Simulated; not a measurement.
Reactions of C₂H₇FSi₂ (`C=C[SiH2][SiH2]F`).

Gas-phase electronic energies from the program, PBE0-D4/def2-TZVP geometries. CBS: MP2 limit from def2 TZ/QZ plus the TZ coupled-cluster correction, frozen cores. This one scheme is used for every species. Functionals use def2-TZVPP. B3LYP here is the variant with VWN-RPA as its local correlation; programs differ in this. Elements past krypton have def2 core potentials. For Sn outer-core shells are correlated without core-valence functions, which leaves a few kJ/mol of doubt a bond. One conformer a species, not always the lowest. Close contacts that the SMILES don't draw, and that count in the energies: Cl···B 2.15 Å in `BC(F)Cl`.

```tsv
reaction	B3LYP-D4 (kJ/mol)	PBE0-D4 (kJ/mol)	CCSD(T)/CBS(def2) (kJ/mol)
`C=C[SiH2][SiH2]F` + `BC(F)Cl` → `BC(F)[SiH2]F` + `C=C[SiH2]Cl`	-149	-137	-154
`C=C[SiH2][SiH2]F` + `N[SiH2][AlH2]` → `C=CN[SiH2][AlH2]` + `F[SiH2][SiH3]`	-25	-40	-18
`C=C[SiH2][SiH2]F` + `[AlH2][SH]` → `C=C[SiH2][S][AlH2]` + `F[SiH3]`	-71	-68	-77
`C=C[SiH2][SiH2]F` + `BNC` → `BN(C)[SiH2]F` + `C=C[SiH3]`	-57	-47	-64
`C=C[SiH2][SiH2]F` + `[SiH3]N[SiH2]S` → `C=C[SiH2][SiH2]S` + `F[SiH2]N[SiH3]`	-24	-26	-27
`C=C[SiH2][SiH2]F` + `C=CCCF` → `FC[SiH2][SiH2]F` + `C=CCC=C`	24	24	26
`C=C[SiH2][SiH2]F` + `CC[O][SnH]([CH3])[F]` → `C=C[SiH](F)[SiH2]F` + `CC[O][SnH2][CH3]`	-51	-51	-50
`C=C[SiH2][SiH2]F` + H₂ → `C=C[SiH3]` + `F[SiH3]`	-25	-17	-27
`C=C[SiH2][SiH2]F` + `CCO` → `C=COCC` + `F[SiH2][SiH3]`	31	32	39
`C=C[SiH2][SiH2]F` + `C=N` → `F[SiH2][SiH3]` + `C=CN=C`	18	18	26
```

Largest T1 diagnostic: 0.016, for `C=CN[SiH2][AlH2]`.

Wall times of runs on species here (2 to 15 atoms): PBE0-D4/def2-TZVPP single point (27 runs), 0.05 to 16 s each on 2 to 4 threads, plus one NVIDIA H100 GPU for 3 of the runs; PBE0-D4/def2-TZVP vibrational analysis (19 runs), 0.15 s to 3.8 min each on 2 to 4 threads, plus one NVIDIA H100 GPU for one of the runs. They ran on various AMD EPYC and Arm Neoverse processors (where recorded). Some hosts and some GPUs were shared, and the program was a development build.
